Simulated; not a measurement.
One change: `NCC(=O)[SeH]` becomes `O=C(O)[SeH]`.

PBE0-D4/def2-TZVP geometries, multiplicity 1. Each molecule was computed in one conformer, which needn't be the lowest.

Scalar relativity is left out up to krypton.

| property | `NCC(=O)[SeH]` |
| --- | --- |
| LUMO energy (ωB97M-V/def2-TZVPP) / eV | 1.50 |
| HOMO energy (B3LYP/def2-TZVPP) / eV | -7.00 |
| HOMO–LUMO gap (PBE/def2-TZVPP) / eV | 4.01 |
| size of the dipole moment (B3LYP/def2-TZVPP) / D | 1.76 |
| HOMO–LUMO gap (PBE0/def2-TZVPP) / eV | 6.46 |
| HOMO–LUMO gap (B3LYP/def2-TZVPP) / eV | 5.98 |

(1) Give the same properties after the change, and the shifts. (Estimate.)

Results:

(1) The calculation gave: 
```csv
property,`O=C(O)[SeH]`,shift
LUMO energy (ωB97M-V/def2-TZVPP) / eV,1.66,0.16
HOMO energy (B3LYP/def2-TZVPP) / eV,-7.32,-0.32
HOMO–LUMO gap (PBE/def2-TZVPP) / eV,5.12,1.11
size of the dipole moment (B3LYP/def2-TZVPP) / D,0.88,-0.88
HOMO–LUMO gap (PBE0/def2-TZVPP) / eV,7.22,0.76
HOMO–LUMO gap (B3LYP/def2-TZVPP) / eV,6.70,0.72
```

With PBE0 the HOMO falls by 0.33 eV and the LUMO rises by 0.42 eV, so the gap widens by about 0.75 eV. PBE moves the HOMO by -0.52 eV and ωB97M-V by -0.27 eV. Dipoles are sizes alone; their direction can turn.

B3LYP here is the variant with VWN-RPA as its local correlation; programs differ in this.

Spin–orbit coupling is left out; it splits and shifts lone-pair levels of the heavy atoms by tenths of an eV.

Positive LUMOs are unbound, so they and the gaps depend on the basis.

Wall times of runs on species here (6 to 10 atoms): PBE0-D4/def2-TZVPP single point (2 runs), 2.8 to 3.5 s each on 2 to 4 threads; B97M-V/def2-TZVPP single point, 6.5 s on 2 threads; PBE0-D4/def2-TZVP relaxation (2 runs), 23 to 41 s each on 2 to 4 threads; PBE0-D4/def2-TZVP vibrational analysis, 93 s on 2 threads. They ran on Arm Neoverse V1 or Intel Xeon Platinum 8259CL. The hosts were shared with other jobs. The program was a development build.
